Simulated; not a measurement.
The gradient vanishes at this geometry of C3H4Si (point group C2v).

```xyz
8

Si     1.6466    -0.0884     0.2190
C     -1.2492     0.6276    -0.5057
C     -1.3967    -0.4852     0.1543
C     -0.0483     0.0026    -0.0064
H      2.5229     0.9604    -0.3298
H      2.2343    -1.2165     0.9614
H     -1.6753     1.4535    -1.0492
H     -2.0343    -1.2538     0.5565
```
Charge 0, spin multiplicity 1.

Q: Minimum or saddle, according to PBE0/def2-TZVP, restricted?

A: First-order saddle, 295i cm⁻¹. Vibrational wavenumbers (cm⁻¹): 295i, 215, 380, 459, 629, 634, 685, 894, 903, 904, 968, 1049 (the lowest ones). The lowest imaginary mode moves mainly H6, H5. Stepping along it and relaxing lowers the energy by 2.04 kcal/mol: the bonds are kept (that point against this one: C–Si 1.77 against 1.71 Å; sorted bond angles differing by up to 13°; C–C–C–Si torsions 154° against 180°), and the point group is then Cs (minimum). Another start of this set ends 23.2 kcal/mol lower than the final point (C#C[SiH]=C; Cs).
